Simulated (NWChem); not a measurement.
```
       SMILES  formula  geometry optimised at
-  ----------  -------  ---------------------
A  C(Cl)(C)Cl  C2H4Cl2          PBE0/def2-SVP
B    [SiH3]Cl   SiH3Cl          PBE0/def2-SVP
C   O=S(=O)=O      SO3          PBE0/def2-SVP
D   CC(F)(F)F   C2H3F3          PBE0/def2-SVP
```

Problem. Rank by dipole moment, lowest first, as NWChem gives it at Hartree-Fock/def2-TZVPD.

Solution. C (0.00 D), B (1.44 D), A (2.23 D), D (2.48 D)
